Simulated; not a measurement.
Reaction (ligand exchange at the Al–C bond): `C#CC#[C][AlH2]` + `F/C=C\S` → `F/C=C/[S][AlH2]` + `C#CC#C`

Calculated with an electronic-structure code (gas phase, PBE0-D4/def2-TZVP geometries, no zero-point term in ΔE). CCSD(T)/CBS is the MP2 limit (def2-TZVPP, def2-QZVPP) plus CCSD(T) − MP2 in def2-TZVPP, frozen cores. This one scheme is used for every species. Double bonds are as drawn, so ΔE can hold a change between cis and trans. DFT in def2-TZVPP. Each species was taken in one conformer, which may not be the lowest.

`C#CC#[C][AlH2]`:

```xyz
8

C     2.798    0.717   -1.218
C     1.722    0.441   -0.749
C     0.507    0.129   -0.220
C    -0.582   -0.149    0.254
Al   -2.282   -0.585    0.993
H     3.748    0.962   -1.631
H    -2.330   -1.400    2.345
H    -3.580   -0.114    0.227
```

`F/C=C\S`:

```xyz
7

F    -1.495   -0.493    0.560
C    -0.769    0.486    0.004
C     0.519    0.340   -0.259
S     1.507   -1.064    0.035
H    -1.343    1.381   -0.197
H     1.045    1.172   -0.709
H     0.536   -1.823    0.567
```

`F/C=C/[S][AlH2]`:

```xyz
9

F     2.292   -0.111   -0.188
C     1.136    0.457    0.136
C     0.181    0.664   -0.784
S    -1.393    1.359   -0.373
Al   -1.225   -0.709    0.425
H     1.083    0.771    1.173
H     0.375    0.353   -1.808
H    -1.461   -1.919   -0.562
H    -0.989   -0.866    1.980
```

`C#CC#C`:

```xyz
6

C    -1.783   -0.565    0.248
C    -0.644   -0.204    0.090
C     0.645    0.204   -0.090
C     1.783    0.565   -0.248
H    -2.789   -0.883    0.388
H     2.789    0.883   -0.388
```

```json
{"level": "ωB97X-V", "ΔE (kcal/mol)": "-8.7", "difference from CCSD(T)/CBS": "-0.2"}
{"level": "ωB97M-V", "ΔE (kcal/mol)": "-9.6", "difference from CCSD(T)/CBS": "-1.1"}
{"level": "B2PLYP", "ΔE (kcal/mol)": "-6.2", "difference from CCSD(T)/CBS": "2.3"}
{"level": "PBE", "ΔE (kcal/mol)": "-8.6", "difference from CCSD(T)/CBS": "-0.1"}
{"level": "PBE0", "ΔE (kcal/mol)": "-9.3", "difference from CCSD(T)/CBS": "-0.8"}
{"level": "HF/def2-TZVPP", "ΔE (kcal/mol)": "-3.8", "difference from CCSD(T)/CBS": "4.7"}
{"level": "MP2/def2-TZVPP", "ΔE (kcal/mol)": "-9.0", "difference from CCSD(T)/CBS": "-0.5"}
{"level": "SCS-MP2/def2-TZVPP", "ΔE (kcal/mol)": "-7.2", "difference from CCSD(T)/CBS": "1.3"}
{"level": "CCSD/def2-TZVPP", "ΔE (kcal/mol)": "-7.1", "difference from CCSD(T)/CBS": "1.4"}
{"level": "CCSD(T)/def2-TZVPP", "ΔE (kcal/mol)": "-7.9", "difference from CCSD(T)/CBS": "0.6"}
{"level": "HF/def2-QZVPP", "ΔE (kcal/mol)": "-3.7", "difference from CCSD(T)/CBS": "4.8"}
{"level": "MP2/def2-QZVPP", "ΔE (kcal/mol)": "-9.3", "difference from CCSD(T)/CBS": "-0.8"}
{"level": "SCS-MP2/def2-QZVPP", "ΔE (kcal/mol)": "-7.6", "difference from CCSD(T)/CBS": "0.9"}
{"level": "HF/CBS(def2)", "ΔE (kcal/mol)": "-3.7", "difference from CCSD(T)/CBS": "4.8"}
{"level": "MP2/CBS(def2)", "ΔE (kcal/mol)": "-9.7", "difference from CCSD(T)/CBS": "-1.2"}
{"level": "CCSD/CBS(def2)", "ΔE (kcal/mol)": "-7.8", "difference from CCSD(T)/CBS": "0.7"}
{"level": "CCSD(T)/CBS", "ΔE (kcal/mol)": "-8.5", "difference from CCSD(T)/CBS": "0"}
```

Largest T1 diagnostic among the species: 0.014.

In def2-TZVPP, CCSD(T) changes the Hartree–Fock value by −4.0 kcal/mol (the triples alone add −0.7 kcal/mol) and MP2 changes it by −5.2 kcal/mol. The D4 term adds −1.3 kcal/mol with B3LYP and −0.7 kcal/mol with PBE0; it sums over pairs of atoms, weighted by their polarisabilities, and B3LYP, whose exchange is more repulsive, gets the larger term.

B3LYP here is the variant with VWN-RPA as its local correlation; programs differ in this.

CCSD(T)/CBS has its own doubt, a few kJ/mol and more with outer-core shells, so smaller differences from it don't rank the levels.

Wall-clock times of runs on species here (6 to 9 atoms): PBE0-D4/def2-TZVPP single point (4 runs), 0.85 to 4.7 s each on 2 to 4 threads; B97M-V/def2-TZVPP single point (3 runs), 2.7 to 18 s each on 2 to 4 threads; wB97M-V/def2-TZVPP single point (4 runs), 2.8 to 22 s each on 2 to 4 threads; PBE0-D4/def2-TZVP relaxation (4 runs), 6.5 to 31 s each on 2 to 4 threads; CCSD(T)/def2-TZVPP single point (4 runs), 9 s to 1.9 min each on 2 to 4 threads; CCSD(T)/def2-QZVPP single point, 1.9 min on 4 threads. They ran on various Arm Neoverse processors. The hosts were shared, so the times are rough. The program was a development build.
